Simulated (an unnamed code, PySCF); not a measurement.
C4H10BN, SMILES C=CB(C)NC.

The structure is a stationary point at B3LYP-D3(BJ)/def2-SVP. The structure was generated by enumeration, and PubChem lists no compound with its InChIKey, so it may never have been made. Other conformers were not sampled.

Vertical ionisation energy (IE) and electron affinity (EA) in eV. Rows of orbital energies are one-electron estimates. Where ΔSCF, EOM or ADC give a negative EA the extra electron is unbound and the value depends on the basis.

| level | IE | EA |
|---|---|---|
| −ε(HOMO), −ε(LUMO), HF/def2-TZVP (PySCF) | 9.74 | -3.22 |
| −ε(HOMO), −ε(LUMO), PBE/def2-TZVP (PySCF) | 5.99 | 1.30 |
| ΔSCF, ωB97X-V/def2-SVPD (unnamed code), final states of multiplicity 2 and 2 | 9.39 | -1.56 |
| ΔSCF, PBE/def2-SVPD (unnamed code), final states of multiplicity 2 and 2 | 8.84 | -1.07 |

What vertical singlet–triplet gap does ΔSCF give with ωB97X-V/def2-SVPD (unnamed code) and with PBE/def2-SVPD (unnamed code)? (The exact figures need the calculation; the answer reports its results.)

4.21 and 4.05 eV (triplet above singlet where positive).
